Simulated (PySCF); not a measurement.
C₂H₂BF₂N, SMILES FB1C=N[C@H]1F. Heavy atoms are numbered as in [F:1][B:2]1[CH:3]=[N:4][C@H:5]1[F:6]. Hydrogens are named by the atom that carries them.

Geometry optimised at r2SCAN-D4/def2-SVP. The structure was generated by enumeration; whether it is a known compound was not checked.

Computed with PBE/pcSseg-1 in PySCF.

GIAO shieldings, no solvent; atoms alike by connectivity are averaged. δ = σ(ref) − σ: ¹⁹F against CFCl3 (σ = 133.6 ppm); ¹¹B against BF3 (σ = 83.9 ppm); ¹³C against TMS (σ = 182.0 ppm); ¹⁵N against NH3 (σ = 267.0 ppm); ¹H against TMS (σ = 31.49 ppm), references at their B3LYP-D3(BJ)/def2-TZVP geometries, non-relativistic.

```
atoms    nucleus  count     δ (ppm)
-------  -------  -----  ----------
F1           ¹⁹F      1      -133.6
F6           ¹⁹F      1  (withheld)
B2           ¹¹B      1         8.0
C3 (CH)      ¹³C      1       201.3
C5 (CH)      ¹³C      1  (withheld)
N4           ¹⁵N      1  (withheld)
H on C3       ¹H      1        9.48
H on C5       ¹H      1  (withheld)
```

**Question.** Complete the blanks. (An estimate is asked for; the answer gives what the named calculation found.)

**Answer.** 
- N4, δ (ppm): 511.2
- H on C5, δ (ppm): 6.40
- C5 (CH), δ (ppm): 119.1
- F6, δ (ppm): -180.4
